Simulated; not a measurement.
Consider the cleavage of the Si–Zn bond: `Cl[SiH2][ZnH]` + `O[SiH2]O` → `O[SiH2]O[SiH2]Cl` + `[ZnH2]`.

Computed with an electronic-structure code on PBE0-D4/def2-TZVP structures; ΔE is electronic, products minus reactants. CCSD(T)/CBS is the MP2 limit (def2-TZVPP, def2-QZVPP) plus CCSD(T) − MP2 in def2-TZVPP, frozen cores. Functionals use def2-TZVPP. B3LYP here is the variant with VWN-RPA as its local correlation; programs differ in this. HSE06 is defined as in plane-wave codes. Scalar relativity is left out up to krypton. One conformer a species, not always the lowest.

| level | ΔE (kJ/mol) | difference from CCSD(T)/CBS |
| --- | --- | --- |
| LDA (SPW92) | -86.0 | 14.8 |
| PBE-D4 | -80.3 | 20.5 |
| BLYP-D4 | -99.0 | 1.8 |
| r2SCAN-D4 | -100.0 | 0.8 |
| B97M-V | -108.2 | -7.4 |
| PBE0-D4 | -88.0 | 12.8 |
| B3LYP-D4 | -103.7 | -2.9 |
| r2SCANh-D4 | -100.8 | 0.0 |
| r2SCAN0-D4 | -101.9 | -1.1 |
| HSE06-D4 | -87.4 | 13.4 |
| BHLYP-D4 | -113.6 | -12.8 |
| CAM-B3LYP-D4 | -110.4 | -9.6 |
| ωB97X-V | -101.9 | -1.1 |
| ωB97M-V | -103.1 | -2.3 |
| B2PLYP | -102.0 | -1.2 |
| PBE-QIDH | -97.8 | 3.0 |
| PBE | -74.2 | 26.6 |
| revPBE | -69.6 | 31.2 |
| BLYP | -86.6 | 14.2 |
| PBE0 | -82.6 | 18.2 |
| B3LYP | -94.1 | 6.7 |
| r2SCANh | -98.9 | 1.9 |
| r2SCAN0 | -99.8 | 1.0 |
| HSE06 | -82.3 | 18.5 |
| BHLYP | -106.3 | -5.5 |
| CAM-B3LYP | -104.7 | -3.9 |
| HF/def2-SVP | -106.3 | -5.5 |
| MP2/def2-SVP | -101.6 | -0.8 |
| CCSD(T)/def2-SVP | -95.4 | 5.4 |
| HF/def2-TZVPP | -118.4 | -17.6 |
| MP2/def2-TZVPP | -109.4 | -8.6 |
| SCS-MP2/def2-TZVPP | -111.5 | -10.7 |
| CCSD/def2-TZVPP | -105.9 | -5.1 |
| CCSD(T)/def2-TZVPP | -104.4 | -3.6 |
| HF/def2-QZVPP | -120.7 | -19.9 |
| MP2/def2-QZVPP | -108.1 | -7.3 |
| SCS-MP2/def2-QZVPP | -110.3 | -9.5 |
| HF/CBS(def2) | -121.0 | -20.2 |
| MP2/CBS(def2) | -105.7 | -4.9 |
| CCSD/CBS(def2) | -102.2 | -1.4 |
| CCSD(T)/CBS | -100.8 | 0 |

Largest T1 diagnostic among the species: 0.016.

Leaving LDA and LC-ωPBE aside and taking each functional with its dispersion term where it has one, the values spread over 33.4 kJ/mol, from BHLYP-D4 to PBE-D4. LDA lies −11.8 kJ/mol from PBE without D4. From PBE to PBE0 (25 % exact exchange), in def2-TZVPP and without D4, ΔE moves by −8.3 kJ/mol.

Wall times of runs on species here (3 to 10 atoms): BLYP-D4/def2-TZVPP single point (4 runs), 0.7 to 2.1 s each on 2 to 4 threads; BHLYP-D4/def2-TZVPP single point (4 runs), 0.75 to 3.4 s each on 2 to 4 threads; B3LYP-D4/def2-TZVPP single point (4 runs), 1.1 to 4.9 s each on 2 to 4 threads; HSE06-D4/def2-TZVPP single point, 3.7 s on 4 threads; wB97M-V/def2-TZVPP single point (4 runs), 2.7 to 12 s each on 2 to 4 threads; CCSD(T)/def2-TZVPP single point (2 runs), 11 s to 2.7 min each on 4 threads. They ran on AMD EPYC 7B13 or Arm Neoverse V1 (where recorded). Some hosts were shared, so the times are rough. The program was a development build.
